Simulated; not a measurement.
Program: an electronic-structure code. Geometries: PBE0-D4/def2-TZVP. ΔE: electronic, gas phase. CBS: MP2 limit from def2 TZ/QZ plus the TZ coupled-cluster correction, frozen cores. This one scheme is used for every species. DFT in def2-TZVPP. B3LYP here is the variant with VWN-RPA as its local correlation; programs differ in this. For Ge outer-core shells are correlated without core-valence functions, which leaves a few kJ/mol of doubt a bond. Scalar relativity is left out up to krypton. Each species was taken in one conformer, which may not be the lowest.

Reaction (ligand exchange at a Ge–Cl bond): `C[CH](C)[Ge][Cl]` + NH₃ → `C[CH](C)[Ge][NH2]` + HCl

`C[CH](C)[Ge][Cl]`:

```xyz
12

C    -1.329   -0.161   -0.053
C     0.045   -0.131    0.602
C     0.933    0.963    0.020
Ge    0.975   -1.907    0.511
Cl    1.037   -2.085   -1.681
H    -1.246   -0.352   -1.125
H    -1.840    0.800    0.076
H    -1.980   -0.931    0.373
H    -0.074    0.043    1.680
H     0.476    1.948    0.161
H     1.922    0.998    0.489
H     1.080    0.815   -1.053
```

NH₃:

Z-matrix (Å, degrees):
```
N
H 1 1.013
H 1 1.013 2 107.1
H 1 1.013 2 107.1 3 -114.5
```

`C[CH](C)[Ge][NH2]`:

Cartesian coordinates in Å:
```
C 0.793 1.140 0.546
C 0.701 -0.365 0.339
C -0.505 -0.964 1.050
Ge 0.719 -0.880 -1.620
N -0.784 0.028 -2.092
H 0.856 1.391 1.611
H 1.670 1.574 0.058
H -0.086 1.658 0.148
H 1.607 -0.826 0.750
H -1.443 -0.544 0.675
H -0.566 -2.050 0.925
H -0.470 -0.765 2.128
H -1.359 0.589 -1.481
H -1.134 0.016 -3.036
```

HCl:

Z-matrix (Å, degrees):
```
Cl
H 1 1.279
```

(1) Is it downhill or uphill in electronic energy at CCSD(T)/CBS, and by how much? (Best estimate.)

(2) What do these levels give: B97M-V, PBE0-D4, r2SCAN0-D4, CAM-B3LYP-D4, ωB97X-V, BLYP, B3LYP, BHLYP, MP2/def2-SVP, CCSD(T)/def2-TZVPP, SCS-MP2/def2-QZVPP, CCSD/CBS(def2)? (Best estimate.)

Largest T1 diagnostic among the species: 0.013.

## Answers

(1) Computed: Uphill: ΔE = +56.7 kJ/mol.

(2) The calculation gave: B97M-V 64.3, PBE0-D4 62.3, r2SCAN0-D4 61.0, CAM-B3LYP-D4 56.9, ωB97X-V 58.2, BLYP 61.5, B3LYP 62.3, BHLYP 64.0, MP2/def2-SVP 44.1, CCSD(T)/def2-TZVPP 51.5, SCS-MP2/def2-QZVPP 56.1, CCSD/CBS(def2) 58.2 kJ/mol.

At CCSD(T), def2-SVP lies −11.9 kJ/mol from the extrapolated value and def2-TZVPP −5.2 kJ/mol. Leaving LDA and LC-ωPBE aside and taking each functional with its dispersion term where it has one, the values, not all of them listed here, spread over 8.3 kJ/mol, from CAM-B3LYP-D4 to BHLYP-D4. LDA lies −10.6 kJ/mol from PBE without D4.

Wall times of runs on species here (2 to 14 atoms): PBE0-D4/def2-TZVPP single point (4 runs), 0.2 to 3.9 s each on 2 to 8 threads; LC-wPBE/def2-TZVPP single point (3 runs), 0.75 to 3.2 s each on 2 to 8 threads; B3LYP-D4/def2-TZVPP single point (4 runs), 0.25 to 6 s each on 2 to 8 threads; CCSD(T)/def2-QZVPP single point (2 runs), 0.95 to 10 s each on 2 threads; PBE0-D4/def2-TZVP relaxation (4 runs), 0.65 to 28 s each on 2 to 8 threads; CCSD(T)/def2-TZVPP single point (4 runs), 0.25 s to 5.3 min each on 2 to 8 threads. They ran on various AMD EPYC and Arm Neoverse processors (where recorded). Some hosts were shared, and the program was a development build.
